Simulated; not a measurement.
Pt III, configuration [Xe] 4f14 5d8.

All-electron calculation, scalar-relativistic Kohn-Sham, revPBE, spin-polarised, spherical densities, point nucleus; open shells are filled with parallel spins first (spin-orbit coupling, left out, can overturn this in heavy ions). Program: a radial shooting solver on a logarithmic mesh with Libxc functionals.

Energy parts (hartree):
total: -18412.8592
kinetic: 20541.3660
electron-nucleus: -45704.0665
Hartree: 7103.8277
exchange-correlation: -353.9863

Orbitals (lengths in bohr, moments of r in powers of bohr; <r^-3> diverges for s and p1/2; r(90%) holds 90 % of the orbital's charge):
orbital  occ.  eigenvalue (hartree)      <r^2>  r(90%)      <r>  <r^-3>
1s down     1             -2883.428  0.0004058  0.0313  0.01714       -
1s up       1             -2883.428  0.0004058  0.0313  0.01714       -
2s up       1             -507.1711   0.006199   0.112  0.07234       -
2s down     1             -507.1660   0.006199   0.112  0.07234       -
2p up       3             -439.5485   0.005202   0.106  0.06523   24240
2p down     3             -439.5445   0.005202   0.106  0.06523   24240
3s up       1             -119.7197    0.04002   0.274   0.1871       -
3s down     1             -119.7179    0.04002   0.274   0.1871       -
3p up       3             -100.0317    0.04106   0.281   0.1882    5518
3p down     3             -100.0297    0.04106   0.281   0.1882    5518
3d up       5             -78.71185    0.03401   0.264   0.1704   690.2
3d down     5             -78.70822    0.03401   0.264   0.1704   690.2
4s up       1             -26.33291     0.1943   0.595   0.4150       -
4s down     1             -26.32814     0.1943   0.595   0.4150       -
4p up       3             -19.87794     0.2219   0.641   0.4419    1318
4p down     3             -19.87359     0.2219   0.641   0.4419    1318
4d up       5             -12.04595     0.2534   0.699   0.4682   143.6
4d down     5             -12.04092     0.2533   0.699   0.4681   143.6
5s up       1              -4.52305      1.019    1.36   0.9529       -
5s down     1              -4.48767      1.014    1.36   0.9505       -
4f up       7              -3.34527     0.3252   0.834   0.5165   27.12
4f down     7              -3.33757     0.3237   0.832   0.5155   27.17
5p up       3              -2.84080      1.371    1.60    1.101   215.6
5p down     3              -2.79618      1.365    1.60    1.099   217.8
5d up       5              -0.97102      2.809    2.38    1.550   13.00
5d down     3              -0.92004      2.860    2.41    1.561   12.97
6s up       0              -0.82224      6.918    3.60    2.481       -
6s down     0              -0.78979      7.160    3.66    2.524       -
6p up       0              -0.53262      11.33    4.62    3.174   21.57
6p down     0              -0.51320      11.79    4.71    3.239   19.92

The highest occupied level is 5d down at -25.036 eV. The density falls to 0.001 e/bohr^3 at r = 3.56 bohr. Spin moment in Bohr magnetons: 2.

Timing: the run behind this took 0.26 s on one thread (processor not recorded).
